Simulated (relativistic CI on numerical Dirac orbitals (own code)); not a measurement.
These numbers are calculated, not measured: Dirac-Coulomb-Breit CI, KLI orbitals optimised for each configuration, model QED (radiative potential, 1s self-energy scaled to tabulated hydrogen-like ionisation energies up to Z = 110 and extrapolated), unscaled Slater integrals (own radial code, finite nucleus).

The strongest absorption lines from the ground level of an ion, among the configurations computed and to levels below about 10700 eV (vacuum wavelength in nm, gf): 0.11837 (0.31), 0.13826 (0.072), 0.35911 (2), 0.36998 (0.13).

Which ion is it?
A. Cm82+
B. Rf90+
C. Cn96+
D. Cn98+

D. Cn98+ has 14 electrons and the ground level 3s2 3p2 3P_0; the strongest line goes to 3s2 3p 3d 3D°_1. The pattern of lines fixes the number of electrons, and along that sequence the line energies rise steadily with the charge (about as its square where n changes within one kind of shell, about linearly where n is kept but much faster in heavy ions where fine structure, which grows about as Z⁴, sets the gap, and irregularly where shells cross), which fixes Z. Configurations outside the model, such as inner-shell arrays, can give stronger lines. At this charge energies of transitions that change n are usually good to better than 1 %, and those within a shell (Δn = 0) to a few per cent.

LS names give the leading component of a level, which can be under half, so a name can repeat, a term be missing and a line seem to break the LS rules.

The run behind this took 0.6 s on one thread (processor not recorded).
